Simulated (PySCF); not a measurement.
# Ionisation energy of At⁺ by level of theory

At⁺ [Xe] 4f14 5d10 6s2 6p4 (3P) → At²⁺ [Xe] 4f14 5d10 6s2 6p3 (4S), as a difference of total energies. Computed with PySCF 2.14 in x2c-TZVPPall (11s7p6d3f, 83 functions), with the spin-free X2C one-electron Hamiltonian (Gaussian nucleus). Correlated levels: valence: [Xe] 4f14 5d10 frozen; valence and next inner shell: [Kr] 4d10 4f14 frozen. The calculations carry no spin-orbit coupling.

```
                                method  ionisation energy (eV)
                                   UHF                  16.673
                                   LDA                  18.106
                                   PBE                  17.760
                                  PBE0                  17.761
                                r2SCAN                  17.700
                                 B97-3                  17.734
                             CAM-B3LYP                  17.978
                               wB97X-V                  17.920
                                  ROHF                  16.634
                         MP2 (valence)                  17.278
                     SCS-MP2 (valence)                  17.337
    MP2 (valence and next inner shell)                  17.429
SCS-MP2 (valence and next inner shell)                  17.422
```

Task: How much does correlation contribute at MP2 (valence and next inner shell)?

Result: 17.429 − (16.673) = 0.756 eV, measured against UHF.

Spin-orbit coupling is strong in these open shells (close to jj coupling). The scalar numbers leave it out and a first-order estimate fails, so it can dominate the gap to the real levels.

Errors of the correlated levels include the incompleteness of this basis and the frozen core.

For comparison: 17.88 ± 0.02 eV (semi-empirical (NIST evaluation); NIST Atomic Spectra Database, ionization energies).
